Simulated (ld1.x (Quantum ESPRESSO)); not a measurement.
# Pseudopotential generation for Cm: ultrasoft, LDA (PZ), scalar-relativistic.

* Element: Cm (Z = 96)
* Generator: ld1.x (Quantum ESPRESSO) 7.5
* Type: ultrasoft
* Functional: LDA (PZ)
* Relativity: scalar-relativistic
* Frozen core: [Xe] 4f14 5d10
* Valence charge: 18
* Reference configuration: 5f6 6s2 6p6 6d2 7s2 7p0
* Partial waves: 6s (bound): rcut 1.70, rcutus 2.00 bohr; 7s (bound): rcut 1.70, rcutus 2.00 bohr; 6p (bound): rcut 2.15, rcutus 2.60 bohr; 7p (bound, empty): rcut 2.15, rcutus 2.60 bohr; 6d (bound): rcut 2.25, rcutus 3.10 bohr; 6d channel at 0.2 Ry: rcut 2.25, rcutus 3.10 bohr; 5f (bound): rcut 0.30, rcutus 0.40 bohr; 5f channel at 0.7 Ry: rcut 0.30, rcutus 0.40 bohr
* Local potential: all-electron potential smoothed inside 0.70 bohr (lloc = -2)
* Core correction: Bessel-smoothed model core inside 0.40 bohr
* Augmentation charge: built from norm-conserving waves at rcut, not smoothed further

All-electron outer shells of the reference configuration (LDA (PZ), scalar-relativistic, ld1.x):

| shell | level (eV) | outermost node (bohr) | outermost maximum (bohr) |
| --- | --- | --- | --- |
| 5p | -252.61 | 0.38 | 0.65 |
| 5d | -125.95 | 0.40 | 0.73 |
| 6s | -59.56 | 0.71 | 1.22 |
| 6p | -28.52 | 0.81 | 1.47 |
| 5f | -10.72 | 0.40 | 0.91 |
| 7s | -5.13 | 1.58 | 3.11 |
| 6d | -3.05 | 0.97 | 2.14 |
| 7p | -1.27 | 2.01 | 4.59 |

(1) Does the generator finish with these settings?

## Answers

(1) No. ld1.x (Quantum ESPRESSO) 7.5 stopped with "compute_chi: chi too large beyond r_c": the function χ = (ε − T − V_loc)φ does not vanish beyond the cutoff radius. The 5f radius of 0.30 bohr lies inside the outermost node of the all-electron wave at 0.40 bohr.

Time and hardware: the calculation behind this lasted 0.4 s of wall time on one thread (processor not recorded).
